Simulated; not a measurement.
`C#Cc1ccc(C#Cc2ccccc2)cc1` was relaxed with PBE-D4 (def2-SVP) in these states: charge -1 doublet, neutral singlet. The geometries follow in no particular order.

A:

Cartesian coordinates in Å:
```
C 3.506 2.943 -5.216
C 2.881 2.418 -4.286
C 2.167 1.819 -3.223
C 0.760 2.039 -3.041
C 0.058 1.452 -2.002
C 0.700 0.588 -1.041
C -0.006 -0.005 0.009
C -0.638 -0.536 0.949
C -1.347 -1.131 2.002
C -0.702 -1.993 2.958
C -1.415 -2.579 4.003
C -2.800 -2.350 4.166
C -3.453 -1.507 3.238
C -2.757 -0.911 2.187
C 2.114 0.371 -1.230
C 2.812 0.959 -2.271
H 4.051 3.401 -6.027
H 0.235 2.694 -3.755
H -1.021 1.643 -1.891
H 0.377 -2.181 2.846
H -0.882 -3.233 4.714
H -3.356 -2.816 4.993
H -4.533 -1.312 3.344
H -3.281 -0.257 1.474
H 2.640 -0.284 -0.518
H 3.891 0.770 -2.383
```

B:

Cartesian coordinates in Å:
```
C -5.596 -2.624 -3.078
C -4.602 -2.159 -2.532
C -3.445 -1.616 -1.895
C -2.407 -1.027 -2.661
C -1.276 -0.497 -2.039
C -1.139 -0.536 -0.627
C 0.017 0.006 0.009
C 1.015 0.475 0.558
C 2.172 1.019 1.195
C 2.201 2.377 1.602
C 3.337 2.905 2.226
C 4.462 2.095 2.455
C 4.444 0.748 2.056
C 3.313 0.211 1.430
C -2.179 -1.126 0.138
C -3.309 -1.656 -0.484
H -6.473 -3.035 -3.559
H -2.504 -0.993 -3.755
H -0.476 -0.041 -2.640
H 1.318 3.007 1.421
H 3.346 3.960 2.538
H 5.353 2.514 2.946
H 5.323 0.110 2.233
H 3.295 -0.843 1.116
H -2.081 -1.161 1.232
H -4.109 -2.112 0.117
```

Q: Judge from the bond lengths which geometry belongs to which state (an estimate).

A: A is the charge -1 doublet (C6–C7 1.398 Å, C8–C9 1.402 Å, C5–C6 1.443 Å); B is the neutral singlet (C6–C7 1.426 Å, C8–C9 1.428 Å, C5–C6 1.419 Å).

At PBE-D4/def2-SVP the highest occupied level of the relaxed charge -1 doublet lies above zero (up to 0.97 eV). By energy differences its removal costs 0.82 eV (each at its own geometry, to the charge 0 singlet, at PBE0-D4/def2-TZVP).

Time and hardware: of two timed runs behind this (PBE-D4/def2-SVP relaxation; inputs of 26 atoms), the shorter needed 10 s of wall time and the longer 37 s, on one NVIDIA H100 GPU, with 2 threads of AMD EPYC 7R13. Launch command: `dft run in.yaml --threads 2 --pin off --events-out ev --progress --plain --max-ram 22528MiB --backend cuda --devices 0, --max-vram 18GiB`. The hosts and some GPUs were shared, and the program was a development build.
